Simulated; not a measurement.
`N=[CH][AlH][F]` + `C[SiH2]SCF` → `FC[S][AlH][F]` + `C[SiH2]C=N`  (redistribution)

Computed with an electronic-structure code on PBE0-D4/def2-TZVP structures; ΔE is electronic, products minus reactants. CCSD(T)/CBS adds triple-zeta CCSD(T) − MP2 to the extrapolated MP2 energy (def2 sets, frozen cores). DFT in def2-TZVPP. One conformer a species, not always the lowest. Close contacts that the SMILES don't draw, and that count in the energies: Al···F 1.96 Å in `FC[S][AlH][F]`.

| species | ωB97M-V energy (Eh) |
| --- | --- |
| `N=[CH][AlH][F]` | -436.98787 |
| `C[SiH2]SCF` | -867.95784 |
| `FC[S][AlH][F]` | -880.35306 |
| `C[SiH2]C=N` | -424.61821 |

(1) Work out ΔE.

Largest T1 diagnostic among the species: 0.013.

## Answers

(1) ΔE = (-880.35306) + (-424.61821) − (-436.98787) − (-867.95784) = -0.02556 Eh = -67.1 kJ/mol. CCSD(T)/CBS gives -68.9 kJ/mol.

From PBE to PBE0 (25 % exact exchange), in def2-TZVPP and without D4, ΔE moves by −3.7 kJ/mol.

Wall-clock times of runs on species here: PBE0-D4/def2-TZVP vibrational analysis (3 runs), 2.8 to 3 min each. They ran on 2 threads of Arm Neoverse V1 or Intel Xeon at 2.5 GHz. Shared hosts; development build.
